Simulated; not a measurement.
S V, configuration [Ne] 3s2. Method: Dirac Kohn-Sham, PBE, spin-unpolarised, spherical densities, point nucleus; computed with a radial shooting solver on a logarithmic mesh with Libxc functionals.

Unscreened Slater integrals over Kohn-Sham orbitals (hartree). Large and small components are both included. Empty in this configuration: 3p1/2.

integral            value
F0(3s1/2,3s1/2)   0.61317
F0(3s1/2,2p3/2)   0.80858
G1(3s1/2,2p3/2)  0.067684
F0(3s1/2,2p1/2)   0.80905
G1(3s1/2,2p1/2)  0.067659
F0(3s1/2,2s1/2)   0.80062
G0(3s1/2,2s1/2)  0.054035
F0(3s1/2,3p1/2)   0.59130
G1(3s1/2,3p1/2)   0.39726
F0(2p3/2,2p3/2)    2.0839
F2(2p3/2,2p3/2)   0.96518
F0(2p3/2,2p1/2)    2.0893
G2(2p3/2,2p1/2)   0.96566
F0(2p3/2,2s1/2)    1.9732
G1(2p3/2,2s1/2)    1.1691
F0(2p3/2,3p1/2)   0.76994
G2(2p3/2,3p1/2)  0.062560
F0(2p1/2,2p1/2)    2.0947
F0(2p1/2,2s1/2)    1.9776
G1(2p1/2,2s1/2)    1.1687
F0(2p1/2,3p1/2)   0.77044
G0(2p1/2,3p1/2)  0.062397
F0(2s1/2,2s1/2)    1.9003
F0(2s1/2,3p1/2)   0.75941
G1(2s1/2,3p1/2)  0.048003
F0(3p1/2,3p1/2)   0.57196

Time and hardware: the run behind this took 0.1 s (wall time) on one thread (processor not recorded).
